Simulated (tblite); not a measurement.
Compound: C₆H₁₁O₂P.
Z-matrix (Å and degrees, GFN2-xTB geometry), rows numbered from 1:
```
C 
P   1  1.8310
O   2  1.4675  1  114.32
C   2  1.8393  1  106.57  3  -126.36
C   4  1.5298  2  106.82  1  -169.64
C   5  1.5138  4  110.19  2    62.98
O   6  1.2043  5  122.66  4   111.48
C   6  1.5137  5  114.68  4   -67.28
C   8  1.5298  6  110.20  5    67.29
H   1  1.0888  2  107.95  3   -58.56
H   1  1.0888  2  107.93  3    58.51
H   1  1.0854  2  112.17  3   179.96
H   4  1.0927  2  108.50  1    71.62
H   4  1.0899  2  111.33  1   -48.30
H   5  1.0924  4  110.62  2  -176.28
H   5  1.0933  4  108.42  2   -56.34
H   8  1.0932  6  109.09  5   -51.60
H   8  1.0924  6  109.13  5  -171.02
H   9  1.0927  2  108.56  1   -71.60
H   9  1.0899  2  111.33  1    48.32
```

Calculated harmonic vibrations of the isolated species, GFN2-xTB (tblite), most abundant isotopes, no scaling. Errors from tens to a few hundred cm⁻¹ against measured bands are possible. One conformer, not necessarily the lowest.

Harmonic wavenumbers (cm⁻¹): 62.0, 136.0, 139.0, 152.9, 181.8, 245.2, 277.3, 325.0, 355.4, 376.4, 446.7, 494.9, 646.0, 686.6, 694.3, 747.3, 761.8, 777.6, 843.9, 861.5, 887.0, 893.7, 977.0, 1010.3, 1046.1, 1049.4, 1098.9, 1111.5, 1162.5, 1215.1, 1247.7, 1251.4, 1268.5, 1288.4, 1303.0, 1312.5, 1418.9, 1424.4, 1430.4, 1435.2, 1445.1, 1459.5, 1776.9, 2953.6, 2955.7, 2963.4, 2968.8, 2981.5, 2982.5, 2985.1, 2988.7, 3006.1, 3006.5, 3040.3.

A = 2599, B = 1025, C = 951.0 MHz; mass 146.050 u (most abundant isotopes); point group Cs, symmetry number 1.

Q: What is the zero-point energy?

A: ½Σν̃ = 35279 cm⁻¹ = 422.02 kJ/mol.

Q: Entropy at 400 K, 1 bar (ideal gas, RRHO, classical rotation)?

A: Translation 177.12, rotation 125.96, vibration 155.82: S = 458.9 J/(mol K).

Q: And Cp and H(400 K) − H(0)?

A: Cp = 210.22 J/(mol K), of which vibrations give 176.96 (their classical limit is 54 R = 449.0); H(400 K) − H(0) = 47.66 kJ/mol without the zero-point energy, 34.36 from vibrations.

Q: What must be added to the electronic energy to get the Gibbs energy at 400 K and 1 bar?

A: ZPE + [H(400 K) − H(0)] − T·S = 422.02 + 47.66 − 183.56 = 286.12 kJ/mol.

Q: Which modes carry the vibrational entropy at 400 K?

A: 62.0 cm⁻¹: 20.81; 136.0 cm⁻¹: 14.34; 139.0 cm⁻¹: 14.16; 152.9 cm⁻¹: 13.39; 181.8 cm⁻¹: 11.99; 245.2 cm⁻¹: 9.62 J/(mol K); the other 48 give 71.51 together.

Q: Blend soft modes into free rotors: weight 1/[1 + (100 cm⁻¹/ν̃)⁴] for the oscillator and the rest for a rotor with moment μB/(μ + B), μ = h/(8π²ν), B = 10⁻⁴⁴ kg m². What vibrational entropy results?

A: 149.46 J/(mol K) in place of 155.82, which changes −T·S at 400 K by +2.55 kJ/mol.

Hindered rotation and anharmonicity are outside this model. Other conformers, if any are populated, would add a mixing term that is left out.

Time: 0.83 s wall. Hardware: Arm Neoverse V1, one thread, shared host with 32 logical CPUs at a one-minute load of 30. The figure is for the frequency step alone.
